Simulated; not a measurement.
Consider the ligand exchange at a Ga–C bond: `N=[C](O)[GaH2]` + HI → `[GaH2][I]` + `N=CO`.

Computed with an electronic-structure code on PBE0-D4/def2-TZVP structures; ΔE is electronic, products minus reactants. CCSD(T)/CBS is the MP2 limit (def2-TZVPP, def2-QZVPP) plus CCSD(T) − MP2 in def2-TZVPP, frozen cores. This one scheme is used for every species. Functionals use def2-TZVPP. B3LYP here is the variant with VWN-RPA as its local correlation; programs differ in this. Elements past krypton have def2 core potentials. For Ga, I outer-core shells are correlated without core-valence functions, which leaves a few kJ/mol of doubt a bond. Scalar relativity is left out up to krypton. One conformer a species, not always the lowest.

CCSD(T)/CBS gives -36.9 kcal/mol.

Another level gave -35.9 kcal/mol. Which?
A. r2SCAN0-D4/def2-TZVPP
B. RPA@PBE/def2-TZVPP
C. B3LYP/def2-TZVPP
D. CCSD(T)/def2-TZVPP

D. CCSD(T)/def2-TZVPP -35.9, B3LYP -37.5, r2SCAN0-D4 -39.4, RPA@PBE/def2-TZVPP -33.8 kcal/mol.

What do rigid-rotor, harmonic-oscillator terms from PBE0-D4/def2-TZVP frequencies (298.15 K, 1 bar) make of the CCSD(T)/CBS value? (Estimate.)

Computed: ΔZPE = +3.6 kcal/mol, ΔH = -33.9 kcal/mol, ΔS = 5 J/(mol·K), ΔG = -34.3 kcal/mol.

Largest T1 diagnostic among the species: 0.015.

From BLYP to BHLYP (50 % exact exchange), in def2-TZVPP and without D4, ΔE moves by −3.6 kcal/mol. Leaving LDA and LC-ωPBE aside and taking each functional with its dispersion term where it has one, the values, not all of them listed here, spread over 4.7 kcal/mol, from BHLYP-D4 to BLYP-D4. LDA lies +1.3 kcal/mol from PBE without D4.

CCSD(T)/CBS has its own doubt, a few kJ/mol and more with outer-core shells, so smaller differences from it don't rank the levels.

Wall times of runs on species here (2 to 8 atoms): BLYP-D4/def2-TZVPP single point (4 runs), 0.3 to 2.7 s each; BHLYP-D4/def2-TZVPP single point (4 runs), 0.35 to 3.6 s each; LC-wPBE/def2-TZVPP single point (2 runs), 0.9 to 3.3 s each; PBE0-D4/def2-TZVP relaxation (4 runs), 2 to 47 s each; MP2/def2-QZVPP single point (2 runs), 6.5 to 24 s each; CCSD(T)/def2-QZVPP single point (2 runs), 2.6 s to 9.2 min each. They ran on 2 threads of Arm Neoverse V1 or Arm Neoverse V2 (where recorded). Some hosts were shared, so the times are rough. The program was a development build.
